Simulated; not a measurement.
Am XIX, 77 electrons, occupied as [Xe] 4f14 5d9. Calculated with a radial shooting solver on a logarithmic mesh with Libxc functionals: Dirac Kohn-Sham, relativistic LDA (MacDonald-Vosko exchange, VWN5 correlation), spin-unpolarised, spherical densities, finite nucleus; open shells fill j = l - 1/2 first; Fermi nuclear charge, rms radius 5.9048 fm.

Normalised radial functions P(r) = r R(r) (large component), r in bohr:

r	5p1/2	5d5/2
0.0009054	0.0293	0.0000
0.001037	0.0331	0.0000
0.001179	0.0371	0.0000
0.001351	0.0420	0.0000
0.001547	0.0476	0.0001
0.001773	0.0541	0.0001
0.002015	0.0612	0.0001
0.002309	0.0697	0.0002
0.002645	0.0797	0.0003
0.00303	0.0911	0.0004
0.003444	0.1036	0.0006
0.003946	0.1188	0.0009
0.004521	0.1362	0.0014
0.005179	0.1562	0.0020
0.005886	0.1776	0.0028
0.006744	0.2031	0.0041
0.007726	0.2316	0.0060
0.008852	0.2628	0.0086
0.01006	0.2944	0.0120
0.01153	0.3295	0.0170
0.01321	0.3649	0.0240
0.01513	0.3986	0.0337
0.0172	0.4263	0.0460
0.0197	0.4478	0.0633
0.02257	0.4568	0.0863
0.02586	0.4478	0.1160
0.02939	0.4178	0.1512
0.03367	0.3580	0.1971
0.03858	0.2654	0.2519
0.0442	0.1390	0.3147
0.05023	-0.0075	0.3784
0.05755	-0.1826	0.4462
0.06593	-0.3601	0.5061
0.07554	-0.5139	0.5468
0.08585	-0.6089	0.5552
0.09836	-0.6265	0.5189
0.1127	-0.5340	0.4239
0.1291	-0.3242	0.2646
0.1467	-0.0365	0.0608
0.1681	0.3175	-0.1938
0.1926	0.6459	-0.4516
0.2207	0.8595	-0.6634
0.2508	0.8863	-0.7732
0.2873	0.6922	-0.7530
0.3292	0.2864	-0.5716
0.3771	-0.2538	-0.2416
0.4286	-0.7784	0.1616
0.4911	-1.2321	0.6154
0.5626	-1.4854	1.0100
0.6446	-1.5029	1.2697
0.7326	-1.3325	1.3525
0.8394	-1.0304	1.2703
0.9616	-0.6975	1.0546
1.102	-0.4105	0.7736
1.252	-0.2169	0.5127
1.435	-0.0936	0.2881
1.644	-0.0334	0.1381
1.883	-0.0096	0.0553
2.14	-0.0024	0.0194
2.452	-0.0004	0.0051

5p1/2: eigenvalue -626.53 eV, 3 radial nodes at r = 0.0499, 0.149, 0.355 bohr, <r> = 0.635 bohr, 90 % of the charge inside 0.899 bohr. 5d5/2: eigenvalue -439.10 eV, 2 radial nodes at r = 0.152, 0.408 bohr, <r> = 0.775 bohr, 90 % of the charge inside 1.11 bohr.

Timing: the run behind this needed 0.16 s (wall time) on one thread (processor not recorded).
